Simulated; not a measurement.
Program: an electronic-structure code.

Input file:

```yaml
crystal:
  periodic: [false, false, false]
  atoms:
    - { symbol: Ge, position_ang: [0.00694, -0.203421, 0.255704] }
    - { symbol: O, position_ang: [-0.352384, -0.00919, 1.972704] }
    - { symbol: H, position_ang: [-0.956132, 0.73836, 2.071458] }
    - { symbol: F, position_ang: [1.508677, 0.363186, -0.409103] }
    - { symbol: F, position_ang: [-0.977446, 1.124026, -0.304153] }
    - { symbol: F, position_ang: [-0.770231, -1.441848, -0.682649] }
    - { symbol: "N", position_ang: [1.196951, -1.813644, 0.965889] }
    - { symbol: H, position_ang: [0.869397, -2.689156, 0.558734] }
    - { symbol: H, position_ang: [2.170834, -1.662954, 0.704304] }
    - { symbol: H, position_ang: [1.116193, -1.855456, 1.982111] }
basis:
  gaussian: { orbitals: def2-SVP }
hamiltonian:
  xc: pbe0
  dispersion: d4
neb:
  order_check: false
  images: 7
  f_tol: 0.5
  max_iterations: 8
  final_atoms:
    - { symbol: Ge, position_ang: [0.12237341, -0.70636909, -0.04184071] }
    - { symbol: O, position_ang: [0.39648663, -0.05065065, 2.22386189] }
    - { symbol: H, position_ang: [0.7121453, 0.84820939, 2.05474837] }
    - { symbol: F, position_ang: [0.88742846, 0.84897069, -0.15146544] }
    - { symbol: F, position_ang: [-1.50000819, -0.42246089, 0.49232813] }
    - { symbol: F, position_ang: [-0.13311334, -1.05809093, -1.71292803] }
    - { symbol: "N", position_ang: [0.97030576, -2.15064045, 0.54563973] }
    - { symbol: H, position_ang: [1.40709704, -2.73179316, -0.16033002] }
    - { symbol: H, position_ang: [1.48783104, -2.07964707, 1.41208485] }
    - { symbol: H, position_ang: [-0.53774711, 0.05237516, 2.45290024] }
  initial_path: idpp
  relax_end_points: true
```

Command:

```bash
$ dft run input.yaml --threads 4 --pin off --max-ram 5120MiB --backend cpu --events-out ev --progress --plain --runs-dir out
```

**Question.** What does the program answer?

**Answer.** The input was rejected before any iteration.

```
Error: invalid value for `basis.gaussian`: such a run doesn't read neb.relax_end_points; remove what it names
```

Time and hardware: the PBE0-D4/def2-SVP path search behind this (10 atoms in its input) lasted 0.03 s of wall time on 4 threads of Arm Neoverse V1. The host was shared, so the time is rough. The program was a development build.
